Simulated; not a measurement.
Reactions of CH4Cl2OSeSi (`CO[Si](Cl)(Cl)[SeH]`).

Program: an electronic-structure code. Geometries: PBE0-D4/def2-TZVP. ΔE: electronic, gas phase. CCSD(T)/CBS adds triple-zeta CCSD(T) − MP2 to the extrapolated MP2 energy (def2 sets, frozen cores). This one scheme is used for every species. DFT in def2-TZVPP. For Ge, Se outer-core shells are correlated without core-valence functions, which leaves a few kJ/mol of doubt a bond. Scalar relativity is left out up to krypton. One conformer a species, not always the lowest.

| reaction | CCSD(T)/CBS(def2) (kcal/mol) |
| --- | --- |
| `CO[Si](Cl)(Cl)[SeH]` + `C[BH][GeH3]` → `C[B]([GeH3])[SeH]` + `CO[SiH](Cl)Cl` | -10.4 |
| `CO[Si](Cl)(Cl)[SeH]` + `C=CN=C` → `C=C/N=C\[SeH]` + `CO[SiH](Cl)Cl` | ? |
| `CO[Si](Cl)(Cl)[SeH]` + H–F → `CO[Si](F)(Cl)Cl` + H₂Se | -19.4 |
| `CO[Si](Cl)(Cl)[SeH]` + `CC(O)F` → `CC(O)(F)[SeH]` + `CO[SiH](Cl)Cl` | 24.3 |
| `CO[Si](Cl)(Cl)[SeH]` + `B1CO1` → `[SeH]C1BO1` + `CO[SiH](Cl)Cl` | 22.6 |

Question: Fill in the missing values. (Estimate.)

Answer: Computed: `CO[Si](Cl)(Cl)[SeH]` + `C=CN=C` → `C=C/N=C\[SeH]` + `CO[SiH](Cl)Cl`: +19.9 kcal/mol.

Largest T1 diagnostic: 0.016, for `B1CO1`.

Wall-clock times of runs on species here: PBE0-D4/def2-TZVP vibrational analysis (9 runs), 1.2 s to 3.9 min each. They ran on 2 to 4 threads of various AMD EPYC, Arm Neoverse and Intel Xeon processors (where recorded). Some shared hosts; development build.
